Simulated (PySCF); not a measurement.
## Dipole moment and polarisability of `C[Si@@H](S)N([SiH3])[SiH3]`

Species: CH₁₁NSSi₃.
Numbering: `[CH3:1][Si@@H:2]([SH:3])[N:4]([SiH3:5])[SiH3:6]` (hydrogens: H7, H8, H9 on C1; H10 on Si2; H11 on S3; H12, H13, H14 on Si5; H15, H16, H17 on Si6)

Structure used (GFN2-xTB), in Å, numbered top down from 1:
```
atom  x, y, z in Å
C1     1.890   -0.203   -1.390
Si2    0.765   -0.930   -0.056
S3     1.955   -1.099    1.735
N4    -0.628    0.061    0.277
Si5   -0.424    1.720    0.803
Si6   -2.205   -0.465   -0.256
H7     1.403   -0.222   -2.360
H8     2.147    0.829   -1.165
H9     2.814   -0.766   -1.467
H10    0.297   -2.276   -0.377
H11    0.942   -1.254    2.570
H12   -1.465    1.977    1.796
H13   -0.561    2.613   -0.352
H14    0.905    1.846    1.394
H15   -2.295   -1.900    0.005
H16   -2.353   -0.196   -1.689
H17   -3.193    0.275    0.524
```

Level: wB97X-D/def2-SVPD (PySCF), static field, nuclei fixed, core orbitals frozen in the response. The polarisability tensor in these axes (au):

```
x   121.92  -4.04   5.06
y    -4.04 111.35  -0.26
z     5.06  -0.26 112.77
```

**Question.** Give the principal values, the mean and the anisotropy Δα = √{½[(α1 − α2)² + (α2 − α3)² + (α1 − α3)²]}.

**Answer.** Principal values 109.06, 111.77 and 125.21 au; mean 115.34 au = 17.09 Å³ = 19.02 × 10⁻⁴⁰ C²·m²/J; Δα = 14.98 au (13 % of the mean).

**Question.** What is the dipole moment, and where does it point?

**Answer.** (-0.97, 0.49, -1.03) D, 1.50 D in size, pointing from the negative to the positive side. Measured along this direction, the outermost atoms are S3 and H11 at the negative end and H16 at the positive end.

**Question.** Form Σ f/ω² (atomic units) for the 8 lowest TDDFT singlets, given as eV and f, and set it beside the mean polarisability, which is this sum over all singlets: 6.25, 0.0031; 6.48, 0.0086; 6.64, 0.0477; 6.92, 0.0082; 7.10, 0.0417; 7.30, 0.0080; 7.60, 0.0546; 7.64, 0.0117.

**Answer.** They add up to 2.71 au, 2.3 % of the 115.34 au; the largest single term is 0.80 au, from the state at 6.64 eV. Terms in order: 0.06, 0.15, 0.80, 0.13, 0.61, 0.11, 0.70, 0.15 au. Higher excitations give the rest. The strengths listed sum to 0.184.

**Question.** Find the Langevin capture rate constant for H3+ (3.023 u) meeting this molecule (152.992 u), k = 2.342 × 10⁻⁹ cm³/s × √(α in Å³ / reduced mass in u).

**Answer.** The reduced mass is 2.96 u, so k = 5.62 × 10⁻⁹ cm³/s. The formula leaves out the permanent dipole, which adds to the capture rate.

**Question.** Orientational against electronic polarisability at 250 K (dilute gas, rigid molecules)?

**Answer.** In Gaussian units μ²/3kT = 21.64 Å³ against 17.09 Å³, a ratio of 1.27; the Debye molar polarisation (4π/3)N_A(α + μ²/3kT) is 97.7 cm³/mol, leaving out the vibrational part.

**Question.** Rayleigh depolarisation ratio (linearly polarised light, static tensor)?

**Answer.** ρ = 3Δα²/(45ᾱ² + 4Δα²) = 673.3/(598700 + 897.7) = 0.00112.

The structure is a single GFN2-xTB conformer in the gas phase; no vibrational or solvent corrections.

Run time: the TDDFT wB97X-D/def2-SVPD run behind this (17 atoms in its input) needed 1.9 min (wall time) on one thread of Intel Xeon at 2.5 GHz, with a peak memory of 1 GiB. The host was shared with other jobs, which can slow a run.
